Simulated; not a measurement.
Born–Oppenheimer molecular dynamics of a periodic cell of 14 atoms, Ac₁₂HCl (surface Ac(111), adsorbate HCl). It starts from a relaxed structure.

The calculation used an electronic-structure code, DFT PBEsol, scalar-relativistic, plane waves, PAW. Settings: accuracy low, cutoff 600 eV, k mesh 2x2x1, fermi-dirac smearing 0.1 eV, no spin polarisation.

```
ensemble        : NVT, Nosé–Hoover chain
time step       : 0.5 fs
steps asked     : 120
set temperature : 700 K
thermostat      : time constant 10 fs, chain length 1
atoms held      : 1 to 4
seed            : 650816
```

Frames 1 fs apart, positions in Å.

Velocities at 20 fs (Å/ps):

```
Ac 0.00 0.00 0.00
Ac 0.00 0.00 0.00
Ac 0.00 0.00 0.00
Ac 0.00 0.00 0.00
Ac 0.87 -0.01 -2.23
Ac -2.36 1.41 -2.69
Ac -0.71 1.81 -1.12
Ac -0.27 0.36 -0.53
Ac 0.87 -2.04 0.24
Ac 3.12 -1.65 0.33
Ac 2.46 -0.12 -3.86
Ac 0.17 1.19 -0.76
Cl 2.64 3.60 -3.79
H 23.34 -16.39 11.88
```

```xyz
14
Lattice="7.5095 0.0000 0.0000 3.7547 6.5034 0.0000 0.0000 0.0000 20.1315" Properties=species:S:1:pos:R:3 time_fs=20 energy_less_start_eV=0.058 T=694
Ac 1.877 1.084 1.000
Ac 5.632 1.084 1.000
Ac 3.755 4.336 1.000
Ac 7.510 4.336 1.000
Ac 0.056 2.179 3.957
Ac 3.704 2.165 3.989
Ac 1.846 5.476 4.360
Ac 5.592 5.425 3.983
Ac 0.192 -0.232 7.332
Ac 3.961 0.214 7.556
Ac 1.714 3.204 7.250
Ac 5.663 3.280 6.859
Cl 4.698 0.723 10.557
H 4.332 -0.060 11.567
14
Lattice="7.5095 0.0000 0.0000 3.7547 6.5034 0.0000 0.0000 0.0000 20.1315" Properties=species:S:1:pos:R:3 time_fs=21 energy_less_start_eV=0.069 T=689
Ac 1.877 1.084 1.000
Ac 5.632 1.084 1.000
Ac 3.755 4.336 1.000
Ac 7.510 4.336 1.000
Ac 0.057 2.179 3.955
Ac 3.701 2.167 3.986
Ac 1.845 5.478 4.359
Ac 5.591 5.425 3.982
Ac 0.193 -0.234 7.333
Ac 3.964 0.213 7.557
Ac 1.717 3.204 7.246
Ac 5.663 3.281 6.858
Cl 4.701 0.726 10.553
H 4.356 -0.075 11.578
14
Lattice="7.5095 0.0000 0.0000 3.7547 6.5034 0.0000 0.0000 0.0000 20.1315" Properties=species:S:1:pos:R:3 time_fs=22 energy_less_start_eV=0.081 T=685
Ac 1.877 1.084 1.000
Ac 5.632 1.084 1.000
Ac 3.755 4.336 1.000
Ac 7.510 4.336 1.000
Ac 0.058 2.179 3.953
Ac 3.699 2.168 3.984
Ac 1.844 5.480 4.358
Ac 5.591 5.425 3.982
Ac 0.194 -0.236 7.333
Ac 3.967 0.211 7.557
Ac 1.719 3.204 7.242
Ac 5.664 3.282 6.857
Cl 4.704 0.730 10.550
H 4.380 -0.088 11.583
14
Lattice="7.5095 0.0000 0.0000 3.7547 6.5034 0.0000 0.0000 0.0000 20.1315" Properties=species:S:1:pos:R:3 time_fs=23 energy_less_start_eV=0.089 T=684
Ac 1.877 1.084 1.000
Ac 5.632 1.084 1.000
Ac 3.755 4.336 1.000
Ac 7.510 4.336 1.000
Ac 0.059 2.179 3.950
Ac 3.697 2.169 3.981
Ac 1.844 5.482 4.357
Ac 5.591 5.426 3.982
Ac 0.194 -0.238 7.333
Ac 3.970 0.209 7.557
Ac 1.722 3.203 7.238
Ac 5.664 3.283 6.856
Cl 4.706 0.733 10.546
H 4.405 -0.097 11.582
14
Lattice="7.5095 0.0000 0.0000 3.7547 6.5034 0.0000 0.0000 0.0000 20.1315" Properties=species:S:1:pos:R:3 time_fs=24 energy_less_start_eV=0.090 T=687
Ac 1.877 1.084 1.000
Ac 5.632 1.084 1.000
Ac 3.755 4.336 1.000
Ac 7.510 4.336 1.000
Ac 0.060 2.179 3.948
Ac 3.694 2.171 3.978
Ac 1.843 5.484 4.356
Ac 5.591 5.426 3.981
Ac 0.195 -0.240 7.333
Ac 3.974 0.208 7.558
Ac 1.724 3.203 7.234
Ac 5.664 3.284 6.856
Cl 4.709 0.737 10.543
H 4.432 -0.102 11.575
14
Lattice="7.5095 0.0000 0.0000 3.7547 6.5034 0.0000 0.0000 0.0000 20.1315" Properties=species:S:1:pos:R:3 time_fs=25 energy_less_start_eV=0.087 T=695
Ac 1.877 1.084 1.000
Ac 5.632 1.084 1.000
Ac 3.755 4.336 1.000
Ac 7.510 4.336 1.000
Ac 0.060 2.179 3.946
Ac 3.692 2.172 3.976
Ac 1.842 5.485 4.355
Ac 5.590 5.426 3.980
Ac 0.196 -0.242 7.334
Ac 3.977 0.206 7.558
Ac 1.727 3.203 7.230
Ac 5.664 3.285 6.855
Cl 4.712 0.740 10.540
H 4.459 -0.102 11.562
14
Lattice="7.5095 0.0000 0.0000 3.7547 6.5034 0.0000 0.0000 0.0000 20.1315" Properties=species:S:1:pos:R:3 time_fs=26 energy_less_start_eV=0.084 T=703
Ac 1.877 1.084 1.000
Ac 5.632 1.084 1.000
Ac 3.755 4.336 1.000
Ac 7.510 4.336 1.000
Ac 0.061 2.179 3.944
Ac 3.690 2.174 3.973
Ac 1.841 5.487 4.354
Ac 5.590 5.427 3.980
Ac 0.197 -0.244 7.334
Ac 3.980 0.204 7.558
Ac 1.729 3.203 7.226
Ac 5.664 3.287 6.854
Cl 4.714 0.743 10.537
H 4.487 -0.099 11.543
14
Lattice="7.5095 0.0000 0.0000 3.7547 6.5034 0.0000 0.0000 0.0000 20.1315" Properties=species:S:1:pos:R:3 time_fs=27 energy_less_start_eV=0.086 T=707
Ac 1.877 1.084 1.000
Ac 5.632 1.084 1.000
Ac 3.755 4.336 1.000
Ac 7.510 4.336 1.000
Ac 0.062 2.179 3.942
Ac 3.687 2.175 3.970
Ac 1.841 5.489 4.352
Ac 5.590 5.427 3.979
Ac 0.198 -0.246 7.334
Ac 3.983 0.203 7.559
Ac 1.732 3.203 7.222
Ac 5.665 3.288 6.853
Cl 4.717 0.746 10.534
H 4.514 -0.095 11.522
14
Lattice="7.5095 0.0000 0.0000 3.7547 6.5034 0.0000 0.0000 0.0000 20.1315" Properties=species:S:1:pos:R:3 time_fs=28 energy_less_start_eV=0.096 T=705
Ac 1.877 1.084 1.000
Ac 5.632 1.084 1.000
Ac 3.755 4.336 1.000
Ac 7.510 4.336 1.000
Ac 0.063 2.179 3.939
Ac 3.685 2.177 3.968
Ac 1.840 5.491 4.351
Ac 5.590 5.427 3.979
Ac 0.199 -0.249 7.335
Ac 3.986 0.201 7.559
Ac 1.734 3.203 7.218
Ac 5.665 3.289 6.852
Cl 4.720 0.750 10.531
H 4.541 -0.092 11.501
14
Lattice="7.5095 0.0000 0.0000 3.7547 6.5034 0.0000 0.0000 0.0000 20.1315" Properties=species:S:1:pos:R:3 time_fs=29 energy_less_start_eV=0.108 T=701
Ac 1.877 1.084 1.000
Ac 5.632 1.084 1.000
Ac 3.755 4.336 1.000
Ac 7.510 4.336 1.000
Ac 0.064 2.179 3.937
Ac 3.683 2.178 3.965
Ac 1.839 5.493 4.350
Ac 5.589 5.428 3.978
Ac 0.200 -0.251 7.335
Ac 3.989 0.200 7.559
Ac 1.737 3.203 7.214
Ac 5.665 3.290 6.851
Cl 4.723 0.753 10.529
H 4.566 -0.092 11.482
14
Lattice="7.5095 0.0000 0.0000 3.7547 6.5034 0.0000 0.0000 0.0000 20.1315" Properties=species:S:1:pos:R:3 time_fs=30 energy_less_start_eV=0.115 T=701
Ac 1.877 1.084 1.000
Ac 5.632 1.084 1.000
Ac 3.755 4.336 1.000
Ac 7.510 4.336 1.000
Ac 0.065 2.179 3.935
Ac 3.680 2.180 3.962
Ac 1.839 5.495 4.349
Ac 5.589 5.428 3.978
Ac 0.201 -0.253 7.335
Ac 3.992 0.198 7.560
Ac 1.739 3.202 7.210
Ac 5.665 3.291 6.851
Cl 4.726 0.756 10.526
H 4.590 -0.099 11.468
14
Lattice="7.5095 0.0000 0.0000 3.7547 6.5034 0.0000 0.0000 0.0000 20.1315" Properties=species:S:1:pos:R:3 time_fs=31 energy_less_start_eV=0.114 T=707
Ac 1.877 1.084 1.000
Ac 5.632 1.084 1.000
Ac 3.755 4.336 1.000
Ac 7.510 4.336 1.000
Ac 0.066 2.179 3.933
Ac 3.678 2.181 3.959
Ac 1.838 5.497 4.348
Ac 5.589 5.428 3.977
Ac 0.202 -0.255 7.335
Ac 3.995 0.196 7.560
Ac 1.742 3.202 7.206
Ac 5.665 3.292 6.850
Cl 4.729 0.760 10.523
H 4.612 -0.112 11.461
```

Of the whole run (60 fs, mean temperature of the second half 700 K): The conserved energy stayed within 0.022 meV per atom of its start (net change 0.0025 meV per atom), so the integration is sound. A run of 0.06 ps of so small a system gives no equilibrium averages. Limits of this set-up: coarse k mesh, slab without dipole correction, no dispersion correction for a molecule that may bind weakly, a typed lattice constant that wasn't relaxed here, low accuracy level.

Time of the run: 21 min on 4 threads of Intel(R) Xeon(R) Platinum 8488C (Sapphire Rapids), on a shared host, peak memory 6.6 GiB.
